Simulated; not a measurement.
`[F][Ge]([F])([F])[SH]` + `[CH3][GeH2][C]#N` → `N#[C][Ge]([F])([F])[F]` + `[CH3][GeH2][SH]` at 700 K and 1 bar (redistribution).

Calculated with an electronic-structure code (gas phase, PBE0-D4/def2-TZVP geometries, no zero-point term in ΔE). CCSD(T)/CBS is the MP2 limit (def2-TZVPP, def2-QZVPP) plus CCSD(T) − MP2 in def2-TZVPP, frozen cores. For Ge outer-core shells are correlated without core-valence functions, which leaves a few kJ/mol of doubt a bond. Scalar relativity is left out up to krypton. One conformer a species, not always the lowest.

```json
{"species": "`[F][Ge]([F])([F])[SH]`", "CCSD(T)/CBS energy (Eh)": "-2774.00787", "H − E (kJ/mol)": "109.0", "S (J/(mol·K))": "447.3"}
{"species": "`[CH3][GeH2][C]#N`", "CCSD(T)/CBS energy (Eh)": "-2209.91781", "H − E (kJ/mol)": "226.9", "S (J/(mol·K))": "427.4"}
{"species": "`N#[C][Ge]([F])([F])[F]`", "CCSD(T)/CBS energy (Eh)": "-2468.33469", "H − E (kJ/mol)": "106.6", "S (J/(mol·K))": "436.2"}
{"species": "`[CH3][GeH2][SH]`", "CCSD(T)/CBS energy (Eh)": "-2515.57584", "H − E (kJ/mol)": "228.8", "S (J/(mol·K))": "427.7"}
```

H − E and S are ideal-gas, rigid-rotor, harmonic terms from PBE0-D4/def2-TZVP, for one conformer and one mirror image of each species. 1 Eh = 2625.50 kJ/mol, R = 8.31446 J/(mol·K).

Problem. By hand: ΔE, ΔH, ΔS and ΔG.

Solution. ΔE = (-2468.33469) + (-2515.57584) − (-2774.00787) − (-2209.91781) = 0.01515 Eh = 39.8 kJ/mol. Δ(H − E) = 106.6 + 228.8 − 109.0 − 226.9 = -0.5, so ΔH = 39.3 kJ/mol. ΔS = 436.2 + 427.7 − 447.3 − 427.4 = -10.8 J/(mol·K). ΔG = 39.3 − 700 × (-10.8)/1000 = 46.9 kJ/mol.

Problem. By hand: the equilibrium constant, and the temperature at which ΔG would vanish if ΔH and ΔS stayed fixed.

Solution. log₁₀ K = −ΔG/(RT ln 10) = -3.5. ΔH and −TΔS have one sign here, so there is no such temperature.

The number of gas molecules stays the same, so ΔS is small and ΔH decides. A doubt of 5 kJ/mol in ΔE shifts log₁₀ K by 0.4 here. Other conformers and mirror images would add mixing entropy, several J/(mol·K) or more a flexible species. These are equilibria of isolated gas molecules and say nothing of rates. Largest T1 diagnostic: 0.013 (customary marks: 0.02 for closed shells, 0.045 for open ones).

ΔS is within the doubt of such terms, so its sign, and with it that verdict, could turn.

Wall-clock times of runs on species here (6 to 9 atoms): PBE0-D4/def2-TZVPP single point (4 runs), 1.6 to 4.7 s each on 2 to 4 threads; MP2/def2-QZVPP single point (3 runs), 9 to 48 s each on 2 to 4 threads; PBE0-D4/def2-TZVP relaxation (4 runs), 14 to 23 s each on 2 to 4 threads; CCSD(T)/def2-QZVPP single point, 18 s on one NVIDIA H100 GPU, with 2 threads; CCSD(T)/def2-TZVPP single point (4 runs), 5.5 s to 1.8 min each on 2 to 4 threads, plus one NVIDIA H100 GPU for one of the runs; PBE0-D4/def2-TZVP vibrational analysis (4 runs), 44 s to 4.5 min each on 2 to 4 threads. They ran on AMD EPYC 7R13 or Arm Neoverse V2 (where recorded). Some hosts and some GPUs were shared with other jobs. The program was a development build.
